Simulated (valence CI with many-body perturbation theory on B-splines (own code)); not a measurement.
Values are calculated unless marked as measured or tabulated.
# Run record, Og V

The program does CI of the valence electrons with many-body perturbation theory for a frozen closed Dirac-Fock core.

Command, and the settings that its task file holds:

```sh
python run_cv.py task.json out
```

```
atom Og  Z=118  mass_number=295  rms_radius_fm=6.1352
core [Rn] 5f14 6d10
valence 7s2 7p3
avg = 1
basis = S
breit = 1
cap = 10000
capref = 1200
cscale = 1
de = 0.0
dress = 0
eps = 2e-08
extrap = 1
h = 0.27
hh = 1
l2 = 3
lcore = 6
maxit = 60
n2 = 5
natural = 1
nlev = 20
nno = [3, 3, 3, 2, 1]
nroot = 26
nsp = [3, 3, 2, 1, 0]
pt2 = 1
qed = 1
rpa = 1
s1 = 1
s2 = 1
s3 = 1
screen = 1
tol = 2e-05
whole = 1
```

Q: What became of the run, and why?

A: It gave no result: the electrons of core and valence do not add up to the charge. The program said: "core and valence hold 115 electrons, the ion has 114".
